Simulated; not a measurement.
Reactions of `C=C=[CH][ZnH]`.

Computed with an electronic-structure code on PBE0-D4/def2-TZVP structures; ΔE is electronic, products minus reactants. CBS: MP2 limit from def2 TZ/QZ plus the TZ coupled-cluster correction, frozen cores. This one scheme is used for every species, atoms too. DFT in def2-TZVPP. Open shells (•) are unrestricted, without spin–orbit coupling. Spin–orbit coupling would lower the free atoms: a little for C. Scalar relativity is left out up to krypton. Each species was taken in one conformer, which may not be the lowest.

```csv
reaction,ωB97M-V (kJ/mol),MP2/CBS(def2) (kJ/mol),HF/CBS(def2) (kJ/mol)
`C=C=[CH][ZnH]` + NH₃ → `[NH2][ZnH]` + `C=C=C`,-6,-5,-9
`C=C=[CH][ZnH]` + `OCF` → `FC[O][ZnH]` + `C=C=C`,-53,-48,-65
`C=C=[CH][ZnH]` + CH₃SH → `C[S][ZnH]` + `C=C=C`,-72,-72,-82
`C=C=[CH][ZnH]` + `CC1CO1` → `[ZnH][CH2]C1CO1` + `C=C=C`,22,26,37
`C=C=[CH][ZnH]` + `BN` → `BNC=C=C` + `[ZnH2]`,68,81,66
`C=C=[CH][ZnH]` → 3 C• + 4 H• + Zn (atom),2936,2978,2136
`C=C=[CH][ZnH]` + CH₃NH₂ → `N[CH2][ZnH]` + `C=C=C`,47,53,58
`C=C=[CH][ZnH]` + `NCF` → `FC[NH][ZnH]` + `C=C=C`,-7,-6,-8
`C=C=[CH][ZnH]` + H₂S → `C=C=CS` + `[ZnH2]`,61,70,64
```

Problem. Give the CCSD(T)/CBS values in the same order. (Estimate.)

Solution. Computed: -8, -55, -75, 22, 72, 2911, 48, -10, 65 kJ/mol.

Largest T1 diagnostic: 0.017, for Zn (atom).

Wall times of runs on species here: PBE0-D4/def2-TZVP vibrational analysis (16 runs), 2.9 s to 3.3 min each. They ran on 2 to 4 threads of various AMD EPYC, Arm Neoverse and Intel Xeon processors (where recorded). Some shared hosts; development build.
